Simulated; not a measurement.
All-electron atom: Se V in [Ne] 3s2 3p5.5 3d10 4s2 4d0.5 (fractional occupations, a model configuration). All-electron calculation, scalar-relativistic Kohn-Sham, PBE, spin-polarised, spherical densities, finite nucleus; open shells are filled with parallel spins first; Fermi nuclear charge, rms radius 4.14 fm. Program: a radial shooting solver on a logarithmic mesh with Libxc functionals.

Normalised radial functions P(r) = r R(r), r in bohr:

| r | 3d up | 4d down |
|---|---|---|
| 0.003821 | 0.0000 | 0.0000 |
| 0.005016 | 0.0001 | 0.0000 |
| 0.006531 | 0.0002 | 0.0001 |
| 0.008573 | 0.0004 | 0.0001 |
| 0.01125 | 0.0008 | 0.0003 |
| 0.01477 | 0.0018 | 0.0006 |
| 0.01939 | 0.0038 | 0.0012 |
| 0.02545 | 0.0079 | 0.0025 |
| 0.0334 | 0.0163 | 0.0051 |
| 0.04384 | 0.0329 | 0.0104 |
| 0.05755 | 0.0643 | 0.0203 |
| 0.07554 | 0.1209 | 0.0381 |
| 0.09915 | 0.2168 | 0.0681 |
| 0.1291 | 0.3612 | 0.1130 |
| 0.1695 | 0.5689 | 0.1766 |
| 0.2224 | 0.8215 | 0.2511 |
| 0.292 | 1.0709 | 0.3173 |
| 0.3832 | 1.2408 | 0.3438 |
| 0.503 | 1.2555 | 0.2957 |
| 0.6603 | 1.0936 | 0.1530 |
| 0.8667 | 0.8076 | -0.0772 |
| 1.138 | 0.4929 | -0.3557 |
| 1.493 | 0.2383 | -0.6063 |
| 1.944 | 0.0881 | -0.7245 |
| 2.552 | 0.0211 | -0.6513 |
| 3.35 | 0.0030 | -0.4197 |
| 4.397 | 0.0002 | -0.1790 |
| 5.771 | 0.0000 | -0.0460 |
| 7.575 | 0.0000 | -0.0062 |

3d up: eigenvalue -112.97 eV, 0 radial nodes, <r> = 0.612 bohr, 90 % of the charge inside 1.01 bohr. 4d down (empty): eigenvalue -30.544 eV, 1 radial node at r = 0.798 bohr, <r> = 2.29 bohr, 90 % of the charge inside 3.40 bohr.

Run time: the run behind this took 0.16 s (wall time) on one thread (processor not recorded).
